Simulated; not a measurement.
**Redistribution: SiH2F2 + C2H10Si2 → SiH2(SiH3)F + C2H7FSi**

Species: SiH2F2 `F[SiH2]F`, singlet; C2H10Si2 `CC[SiH2][SiH3]`, singlet; SiH2(SiH3)F, singlet; C2H7FSi `CC[SiH2]F`, singlet. The partners trade F for SiH3; both sit on Si, so the bond types are kept.

Shapes, held fixed at every level: PBE0-D4/def2-TZVP. Flexible molecules stand in one conformer, not always the lowest. Programs: an electronic-structure code. The zero-point and thermal change to 298 K, harmonic and unscaled (PBE0-D4/def2-TZVP), is -0.7 kJ/mol.

(1) Estimate ΔH(298 K) of this reaction.

Answers

(1) The highest level, CCSD(T)/CBS estimate, gives ΔH(298 K) = +23.9 kJ/mol; the levels span +20.4 to +25.6. The column of differences is taken from that level and isn't an error. No measured value is set beside it here. The CBS estimate extrapolates MP2 from def2-TZVPP and def2-QZVPP and adds CCSD(T) − MP2 in the triple-zeta set, cores frozen.

| level | kind | ΔH(298 K) (kJ/mol) | less CCSD(T)/CBS estimate |
| --- | --- | --- | --- |
| SPW92/def2-TZVPP | LDA | +23.5 | -0.4 |
| BHLYP-D4/def2-TZVPP | global hybrid | +20.8 | -3.1 |
| r2SCAN0-D4/def2-TZVPP | global hybrid | +23.5 | -0.4 |
| wB97M-V/def2-TZVPP | range-separated hybrid | +21.5 | -2.4 |
| B2PLYP/def2-TZVPP | double hybrid | +20.4 | -3.5 |
| CCSD/def2-SVP | coupled cluster or CI | +23.3 | -0.6 |
| CCSD(T)/def2-TZVPP | coupled cluster or CI | +25.6 | +1.7 |
| CCSD(T)/CBS estimate | coupled cluster or CI | +23.9 | 0.0 |

Run times: 32 of the runs behind this (inputs of 5 to 14 atoms) took 0.3 s to 3.1 min of wall time each (median 3.8 s), on 2 to 4 threads of various AMD EPYC and Arm Neoverse processors (where recorded), plus one NVIDIA H100 GPU for 2 of the runs. Some hosts and some GPUs were shared with other jobs. The program was a development build.
